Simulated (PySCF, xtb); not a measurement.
B(H)2(Me)(NH3) (CH8BN), SMILES BC.N (of its parts, which are bonded in the computed structure), neutral, multiplicity 1.

GFN2-xTB (xtb 6.7.1) at its own geometry gives an orbital gap of 9.07 eV and a dipole moment of 5.87 D.

Coordinates come from a B3LYP-D3(BJ)/def2-SVP optimisation.

Q: What does ωB97X/def2-TZVPD (PySCF) give? (An estimate is asked for; the answer gives what the named calculation found.)

A: gap 11.13 eV (levels -9.89 and 1.24 eV), dipole 5.07 D.
